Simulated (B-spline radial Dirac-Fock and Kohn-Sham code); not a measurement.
# What relativity does to the binding energies of Rn³⁰⁺

System: Rn³⁰⁺, configuration 1s2 2s2 2p6 3s2 3p6 3d10 4s2 4p6 4d10 4f10.

Both columns are ΔSCF binding energies of the configuration average from a B-spline atomic structure program: non-relativistic Hartree-Fock with a point nucleus, and Dirac-Fock with a finite nucleus and the Coulomb interaction alone, averaged over the two j levels with weights 2j+1.

```
shell  Hartree-Fock (eV)  Dirac-Fock (eV)  shift (eV)  shift (%)
   1s            88787.2          99971.7   +11184.48     +12.60
   2s            16063.4          19119.5    +3056.06     +19.02
   2p            15510.5          16561.9    +1051.45      +6.78
   3s             4678.0           5466.7     +788.69     +16.86
   3p             4413.3           4721.4     +308.11      +6.98
   3d             3925.8           3912.3      -13.51      -0.34
   4s             1782.7           2010.3     +227.53     +12.76
   4p             1661.6           1752.6      +90.98      +5.48
   4d             1438.8           1441.7       +2.93      +0.20
   4f             1145.1           1128.5      -16.54      -1.44
```

Relativity binds 1s, 2s, 2p, 3s, 3p, 4s, 4p, 4d more strongly, among those listed most of all 2s in relative terms, and 3d, 4f more weakly, because the contracted s and p shells screen the nucleus better.

Values without a named source are computed, but for edge energies of neutral atoms, which are taken from tables.
